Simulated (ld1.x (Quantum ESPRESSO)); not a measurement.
Transferability test, PAW potential for Be

| Quantity | Value |
| --- | --- |
| Element | beryllium (Be) |
| Generator | ld1.x (Quantum ESPRESSO) 7.5 |
| Type | PAW |
| Functional | LDA (PZ) |
| Relativity | scalar-relativistic |
| Frozen core | none |
| Valence charge | 4 |
| Reference configuration | 1s2 2s2 2p0 |
| Partial waves | 1s (bound): rcut 0.65, rcutus 0.70 bohr; 2s (bound): rcut 0.65, rcutus 0.70 bohr; 2p (bound, empty): rcut 3.45, rcutus 4.05 bohr; 2p channel at 0.3 Ry: rcut 3.45, rcutus 4.05 bohr; 3d channel at 0.4 Ry: rcut 2.70, rcutus 3.05 bohr |
| Local potential | all-electron potential smoothed inside 0.90 bohr (lloc = -1) |
| Core correction | none |
| Augmentation charge | BESSEL, radius 0.75 bohr |

Energies are relative to the spin-unpolarised reference configuration 1s2 2s2 2p0; without spin polarisation the order of configurations can differ from experiment. Spin-polarised rows fill each open shell by Hund’s rule, majority spin first. Not all tests gave a result: 1 of 9 tests not solved or not reliable. Left out of the table: 1s2 2s0 2p2 (solver errors, printed error -166 eV).

Its overlap operator is not positive definite in a basis up to 400 Ry (lowest eigenvalue p -1.88, d -46.86), so the file is unfit for use: the generalised eigenproblem breaks down once the basis is large enough, and its test numbers describe a broken file.

| valence configuration | charge | ΔE all-electron (eV) | error AE − PS (meV) |
| --- | --- | --- | --- |
| 1s2 2s1 2p0 | +1 | 9.520 | +0.1 |
| 1s2 2s0 2p0 | +2 | 27.298 | +0.1 |
| 1s2 2s1.5 2p0 | +0.5 | 3.752 | 0.0 |
| 1s1 2s2 2p0 | +1 | 126.721 | -18 |
| 1s2 2s0 2p1 | +1 | 13.334 | -480 |
| 1s2 2s1 2p1 | 0 | 3.519 | -21 |
| 1s2 2s1 2p0 (spin-polarised) | +1 | 9.044 | 0.0 |
| 1s2 2s1.5 2p0 (spin-polarised) | +0.5 | 3.671 | 0.0 |

The ghost test of this file was not conclusive.

Timing: the run behind this took 1.4 s (wall time) on one thread (processor not recorded).
